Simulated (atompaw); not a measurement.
**PBE PAW (atompaw) dataset for Am (Z = 95), scalar-relativistic all-electron reference.**

```
Element                 : americium
Generator               : atompaw 4.2.0.5
Type                    : PAW
Functional              : PBE
Relativity              : scalar-relativistic
Frozen core             : [Rn]
Valence charge          : 9
Reference configuration : 5f7 6d0 7s1.75 7p0.25
Partial waves           : 7s (bound): rc 2.90 bohr; 7s channel at 1.4 Ry: rc 2.90 bohr; 7p (bound): rc 3.00 bohr; 7p channel at 0.6 Ry: rc 3.00 bohr; 6d (bound, empty): rc 3.00 bohr; 6d channel at 2.8 Ry: rc 3.00 bohr; 5f (bound): rc 3.00 bohr; 5f channel at 1 Ry: rc 1.30 bohr
Local potential         : bessel scheme, radius 2.70 bohr
Core correction         : smooth core density matched at 1.85 bohr
Augmentation charge     : sinc compensation charge, radius 2.95 bohr; PAW radius 3.00 bohr; waves and projectors: custom polynom vanderbiltortho
```

All-electron outer shells of the reference configuration (PBE, scalar-relativistic, ld1.x):

| shell | level (eV) | outermost node (bohr) | outermost maximum (bohr) |
| --- | --- | --- | --- |
| 6s | -51.26 | 0.73 | 1.26 |
| 6p | -23.29 | 0.83 | 1.52 |
| 7s | -4.15 | 1.66 | 3.39 |
| 5f | -2.95 | 0.41 | 0.96 |
| 6d | -1.49 | 1.01 | 2.42 |
| 7p | -1.15 | 2.14 | 5.12 |

(1) Estimate the cutoffs (Ry, on a coarse ladder) from which the occupation-weighted sum of valence levels, in a spherical-Bessel basis at the reference potential, stays within 10 and 1 mRy of its value at 400 Ry.

(2) What does a ghost test show?

(3) Is the overlap operator S = 1 + Σ q|β⟩⟨β| positive definite (Bessel basis up to 400 Ry)?

(4) Which valence shell sets the plane-wave cutoff?

Results:

(1) 15 Ry and 25 Ry.

(2) Ghost states, extra bound levels that the all-electron valence spectrum of the same l lacks: s at -72.7 eV, p at -23.3 eV. A true bound ghost makes a file unfit for plane-wave use.

(3) Yes: its lowest eigenvalue is 0.25 (s channel).

(4) 5f: its level needs 15 Ry to come within 1 mRy, against 8 Ry for 7s.

Run time: the atompaw run behind this took 20 s of wall time on one thread (processor not recorded).
